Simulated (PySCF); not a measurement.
C₂H₂N₃, SMILES C1[N]N=CN=1 (connectivity only; charge and spin as stated), charge -1, multiplicity 1. Atoms are numbered in the order given.

```xyz
7

C      0.0000     1.0327     0.3225
N      0.0000     0.0000     1.1872
C      0.0000    -1.0327     0.3225
N      0.0000    -0.6773    -0.9611
N      0.0000     0.6773    -0.9611
H      0.0000     2.0794     0.6372
H      0.0000    -2.0794     0.6372
```
Charge -1, spin multiplicity 1.

Geometry optimised at PBE0-D3(BJ)/def2-SVPD. The spin state was assumed, not searched. The isomer is the one that the SMILES or the coordinates give; other isomers of the formula were not compared.

Two levels are set side by side: PBE/pcSseg-1 (PySCF) and KT2/pcSseg-1 (PySCF). GIAO shifts against NH3 (¹⁵N), TMS (¹H), TMS (¹³C) at the same level; non-relativistic, no solvent, atoms listed together averaged. Differences are taken from unrounded values.

```tsv
quantity	PBE
δ(¹³C) of C1, C3 (ppm)	148.4
δ(¹⁵N) of N2 (ppm)	275.9
δ(¹⁵N) of N4, N5 (ppm)	355.7
δ(¹H) of H6, H7 (ppm)	7.45
```

### Question
These are the PBE values. What does KT2 give? (The exact figures need the calculation; the answer reports its results.)

### Answer

```
quantity                  KT2  PBE minus KT2
----------------------  -----  -------------
δ(¹³C) of C1, C3 (ppm)  140.2            8.2
δ(¹⁵N) of N2 (ppm)      258.6           17.3
δ(¹⁵N) of N4, N5 (ppm)  336.0           19.6
δ(¹H) of H6, H7 (ppm)    7.41           0.04
```

Rough cost on one machine, each run with all the roots and properties that it gave: KT2 against PBE within a factor of 2.
